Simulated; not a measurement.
A structure drawn as `N[Si]1(F)CN1`, with this starting geometry:

```xyz
10

N    -0.710   -1.293    0.608
Si    0.031    0.181    0.711
F     1.386    0.033    1.511
C     0.069    1.393   -0.689
N     0.456    0.052   -0.930
H    -0.036   -1.943    0.250
H    -0.771   -1.646    1.613
H    -0.921    1.667   -1.061
H     0.767    2.108   -0.650
H    -0.271   -0.551   -1.364
```

Total charge 0; spin multiplicity 1.

(1) Does it keep its bonds when the program relaxes it at PBE-D4/def2-SVP and then PBE0-D4/def2-TZVP?

(2) Give the relaxed structure. (Best estimate.)

Atoms count as bonded under 1.1 times the sum of their covalent radii (H–H under 0.85 Å, pairs among N, O and F under 1.55 Å), and a drawn bond as lost past 1.3 times.

## Answers

(1) Yes, every drawn bond is still there and no new one forms.

(2) Computed: 
Z-matrix (Å, degrees):
```
Si
F 1 1.593
C 1 1.817 2 117.2
N 1 1.682 2 104.7 3 -156.9
N 1 1.660 2 123.6 3 60.4
H 3 1.089 1 126.4 2 -148.7
H 3 1.092 1 117.9 2 8.0
H 4 1.004 1 122.1 2 -173.1
H 4 1.005 1 122.5 2 21.8
H 5 1.004 1 145.7 2 17.4
```
All modes are real.

Wall times of runs on this molecule (10 atoms): PBE0-D4/def2-SVP single point, 0.55 s; PBE0-D4/def2-TZVP relaxation, 18 s; PBE0-D4/def2-TZVP vibrational analysis, 68 s. They ran on 4 threads of Intel Xeon 6975P-C. The hosts were shared, so the times are rough. The program was a development build.
